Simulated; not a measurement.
Problem. These are the eigenvalues of the occupied orbitals of an atom or ion with whole-number occupations (eV). All-electron calculation, scalar-relativistic Kohn-Sham, exchange-only LDA, spin-polarised, spherical densities, point nucleus. Program: a radial shooting solver on a logarithmic mesh with Libxc functionals.

orbital  eigenvalue
1s up     -101368.2
1s down   -101368.2
2s up     -18566.27
2s down   -18566.24
2p up     -15697.29
2p down   -15697.24
3s up     -4598.949
3s down   -4598.909
3p up     -3790.874
3p down   -3790.830
3d up     -3029.766
3d down   -3029.725
4s up     -1131.588
4s down   -1131.523
4p up     -867.1793
4p down   -867.1094
4d up     -581.2249
4d down   -581.1482
4f up     -270.5854
4f down   -270.5039
5s up     -248.1208
5s down   -247.9419
5p up     -169.7514
5p down   -169.5396
5d up      -83.8699
5d down    -83.4533
6s up      -54.1614
6s down    -52.5714
6p up      -36.4759
6p down    -34.6513

Which element is it, and in what charge state? The configuration may be excited. Open shells, if any, are filled with parallel spins first.

Solution. Z = 87, francium, charge +3: Fr3+ in [Hg] 6p4. The list shows which subshells hold electrons but not how many an open one holds; the 1s level, -3725.2 hartree, gives Z - s = 86.3 by -(Z - s)^2/2, which with screening and relativity narrows Z to a few neighbours, and the depths of the outer levels then fix element, charge and occupations together.

Run time: the run behind this took 0.42 s (wall time) on one thread (processor not recorded).
